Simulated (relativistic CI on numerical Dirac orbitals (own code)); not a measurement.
# What each ingredient does to the levels of Cm⁹²⁺

Base calculation: Dirac-Coulomb-Breit CI, orbitals from a KLI potential per configuration, QED by a radiative potential, unscaled Slater integrals.

Configuration list (outside the closed core 1s2): 2s², 2s2p, 2p², 2p3s, 2p3p, 2s3s, 2s3p, 2s3d, 2s4s, 2s4p, 2s4d, 2s4f, 3s², 3s3p, 3p². Levels of other configurations are missing.

The lowest level and the first level of each name with at least 55 % of one term (blank where a level has no safe partner in the second run):

| Level | Base (eV) | Shift (eV) |
| --- | --- | --- |
| 2s² ¹S0 | 0.0 | 0.0 |
| 2s2p ³P°0 | 283.7 | +0.2 |
| 2s2p ³P°1 | 324.8 | +0.2 |
| 2p² ³P0 | 773.0 | +0.8 |
| 2s2p ³P°2 | 5378.7 | -0.3 |
| 2s2p ¹P°1 | 5509.6 | -0.1 |
| 2p² ³P1 | 5800.2 | -0.2 |
| 2p² ¹D2 | 5815.5 | +0.1 |
| 2p² ³P2 | 10921.7 | -0.2 |
| 2p² ¹S0 | 11020.0 | -0.1 |
| 2s3s ³S1 | 20690.8 |  |
| 2s3s ¹S0 | 20747.4 |  |
| 2s3p ³P°1 | 20813.8 |  |
| 2s3p ³P°0 | 20817.5 |  |

At this charge energies of transitions that change n are usually good to better than 1 %, and those within a shell (Δn = 0) to a few per cent.

(1) One thing was changed in a second run, which moved the levels as shown. Which?
A. Breit term removed
B. only the first 3 configurations
C. QED terms removed
D. valence Slater integrals scaled by 0.9

## Answers

(1) B. Only the first 3 configurations. With fewer configurations the levels that remain lose their mixing partners.

LS names give the leading component of a level, which can be under half, so a name can repeat, a term be missing and a line seem to break the LS rules.

Time and hardware: of two timed runs behind this, the shorter needed 0.09 s of wall time and the longer 0.91 s, on one thread (processor not recorded).
